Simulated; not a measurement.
Reactions of CH$_{6}$O$_{2}$Sn, SMILES `[CH3][SnH]([OH])[OH]`.

Isolated molecules relaxed with PBE0-D4/def2-TZVP; ΔE leaves out vibrations. CCSD(T)/CBS is the MP2 limit (def2-TZVPP, def2-QZVPP) plus CCSD(T) − MP2 in def2-TZVPP, frozen cores. Functionals use def2-TZVPP. def2 core potentials past Kr. For Br, Ge, Sn outer-core shells are correlated without core-valence functions, which leaves a few kJ/mol of doubt a bond. Scalar relativity is left out up to krypton. One conformer a species, not always the lowest.

```csv
reaction,PBE-D4 (kJ/mol)
`[CH3][SnH]([OH])[OH]` + `COB(C)OC` → `[CH3][SnH]([CH3])[OH]` + `COB(O)OC`,-63
`[CH3][SnH]([OH])[OH]` + `COB(C)O` → `COB(C)OC` + `[OH][SnH2][OH]`,88
`[CH3][SnH]([OH])[OH]` + `C#CBF` → `[CH3][Sn]([OH])([OH])[F]` + `BC#C`,63
`[CH3][SnH]([OH])[OH]` + `N[SiH](O)S` → `[CH3][SnH]([NH2])[OH]` + `O[SiH](O)S`,-9
`[CH3][SnH]([OH])[OH]` + `BC[SiH](O)F` → `[BH2][SnH]([OH])[OH]` + `CC[SiH](O)F`,81
`[CH3][SnH]([OH])[OH]` + `C[O][Sn][F]` → `C[O][SnH]([OH])[OH]` + `[CH3][Sn][F]`,81
`[CH3][SnH]([OH])[OH]` + `[OH][Ge][Br]` → `[CH3][SnH]([OH])[Br]` + `[OH][Ge][OH]`,-25
`[CH3][SnH]([OH])[OH]` + `C=NC(N)(O)F` → `C=[N][SnH]([CH3])[OH]` + `NC(O)(O)F`,29
`[CH3][SnH]([OH])[OH]` + `O[Si](O)(F)F` → `[OH][SnH]([OH])[OH]` + `C[Si](O)(F)F`,49
`[CH3][SnH]([OH])[OH]` + `[OH][Ge][SH]` → `[CH3][SnH]([OH])[SH]` + `[OH][Ge][OH]`,-23
```

Give the CCSD(T)/CBS values in the same order. (Estimate.)

The program gave: -69, 97, 62, -13, 82, 77, -32, 31, 61, -27 kJ/mol.

Largest T1 diagnostic: 0.017, for `C[O][Sn][F]`.

Wall times of runs on species here (4 to 15 atoms): PBE-D4/def2-TZVPP single point (29 runs), 1.1 to 12 s each on 2 to 4 threads, plus one NVIDIA H100 GPU for one of the runs; CCSD(T)/def2-TZVPP single point (29 runs), 3.8 s to 10 min each on 2 to 4 threads, plus one NVIDIA H100 GPU for 2 of the runs. They ran on various AMD EPYC, Arm Neoverse and Intel Xeon processors (where recorded). Some hosts and some GPUs were shared, so the times are rough. The program was a development build.
